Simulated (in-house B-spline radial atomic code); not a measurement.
RPA and G0W0 for At6+, [Xe] 4f14 5d10 6s1, highest spin, as one setting changes: the share of exact exchange in the PBE hybrid start. A dash marks a level of low quasi-particle weight. Computed with an all-electron radial atomic-structure program (B-spline basis): all electrons, scalar-relativistic (spin-free one-electron X2C), finite nucleus, each spin shell either full or empty, empty states to l = 9 with an (l + 1/2)⁻⁴ tail; G0W0 by contour deformation at full frequency.

Without the two-electron picture change, the correlation of inner shells comes somewhat too large for so heavy an element.

| share of exact exchange in the PBE hybrid start | mean-field level (eV) | G0W0 level (eV) | RPA correlation (Eh) |
| --- | --- | --- | --- |
| 0 | -81.83 | 6s up -88.00 | -7.2387 |
| 0.1 | -82.29 | 6s up -87.95 | -7.1939 |
| 0.2 | -82.74 | 6s up -87.89 | -7.1502 |
| 0.3 | ? | ? | ? |
| 0.4 | -83.65 | 6s up -87.78 | -7.0654 |
| 0.5 | -84.10 | 6s up -87.73 | -7.0242 |
| 0.6 | -84.55 | 6s up -87.67 | -6.9839 |
| 0.7 | -85.00 | 6s up -87.62 | -6.9444 |
| 0.8 | -85.45 | 6s up -87.57 | -6.9056 |
| 0.9 | ? | ? | ? |
| 1 | -86.33 | 6s up -87.47 | -6.8301 |

(1) What belongs in the row for 0.3?

(2) What belongs in the row for 0.9?

Results:

(1) mean-field level (eV): -83.20; G0W0 level (eV): 6s up -87.84; RPA correlation (Eh): -7.1073.

(2) mean-field level (eV): -85.89; G0W0 level (eV): 6s up -87.52; RPA correlation (Eh): -6.8675.

Timing: 9 timed runs behind this took 21 to 35 s of wall time each (median 22 s), on one thread of Arm Neoverse N1. The hosts were shared with other jobs.
